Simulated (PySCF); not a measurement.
Labels have come off several samples. The candidates:

A. SMILES CN[C@H]1[SiH2]C=CC[SiH2]1
B. SMILES CCc1cccc(F)c1
C. `InChI=1S/C7H9ClP2/c1-5(2)6-3-4-9-7(8)10-6/h3-5H,1-2H3`

Spectrum 1. ¹H NMR (500 MHz, computed): δ 9.14 (m, 1H), 8.00 (m, 1H), 2.91 (m, 1H), 1.60 (d, 6H). ¹³C{¹H} NMR (computed): δ 222.8 (C), 198.8 (C), 166.4 (CH), 136.3 (CH), 46.9 (CH), 32.5 (CH3).

Spectrum 2. ¹H NMR (500 MHz, computed): δ 7.30 (m, 1H), 5.94 (m, 1H), 5.16 (m, 1H), 4.45 (m, 1H), 4.31 (m, 1H), 3.91 (m, 1H), 2.66 (s, 3H), 2.13 (m, 1H), 1.68 (m, 1H), 1.61 (m, 1H), -0.34 (br s, 1H). ¹³C{¹H} NMR (computed): δ 158.2 (CH), 127.3 (CH), 42.0 (CH3), 34.1 (CH), 16.6 (CH2).

Spectrum 3. ¹H NMR (500 MHz, computed): δ 7.58 (m, 1H), 7.20 (d, 1H), 7.18 (m, 1H), 7.17 (m, 1H), 2.65 (q, 2H), 1.22 (t, 3H). ¹³C{¹H} NMR (computed): δ 173.3 (C), 154.2 (C), 135.9 (CH), 128.3 (CH), 120.5 (CH), 118.2 (CH), 35.1 (CH2), 22.3 (CH3).

[PySCF: GFN2-xTB structure; GIAO PBE0/pcSseg-1 shieldings; one computed conformer; fast rotation and ring inversion assumed for equivalent nuclei; non-relativistic Hamiltonian; no solvent model]

Scale: TMS for ¹H (σ = 31.72 ppm), ¹³C (σ = 186.93 ppm) (reference shieldings calculated alike). Splittings of carbon signals by F and P are missing where no couplings were computed. Where no couplings were computed, multiplicities follow the n + 1 count of equivalent neighbours, and m marks all less simple cases (inequivalent or close neighbours, rings, F or P nearby). Shifts are as computed. Against solution values, carbons near 30 ppm lie about +3 ppm off and those near 130 ppm about +5 ppm; carbons on Cl a further +6 ppm. Of 1211 compounds with measured shifts, 218 miss one by over three times the rms of a fit or turn the order of signals round; such compounds aren't used in these exercises. Carbons bonded to Cl come out too deshielded. OH and NH positions are gas-phase values without hydrogen bonding to other molecules.

**Question.** Match each spectrum to its structure.

**Answer.** 1–C, 2–A, 3–B.

- Spectrum 1 (C): 6 ¹³C signals; δC 136.3 is an aromatic CH; δC 46.9 is an sp3 CH on an aromatic ring.
- Spectrum 2 (A): 5 ¹³C signals; δC 158.2 is an alkene CH; δC 127.3 is an alkene CH.
- Spectrum 3 (B): 8 ¹³C signals; δC 173.3 is an aromatic carbon bearing fluorine; δC 135.9 is an aromatic CH.

Time and hardware: 3 timed runs behind this (PBE0/pcSseg-1 NMR shielding; inputs of 18 to 21 atoms) took 35 to 67 s of wall time each, on one thread of various Arm Neoverse and Intel Xeon processors. The hosts were shared, so the times are rough.
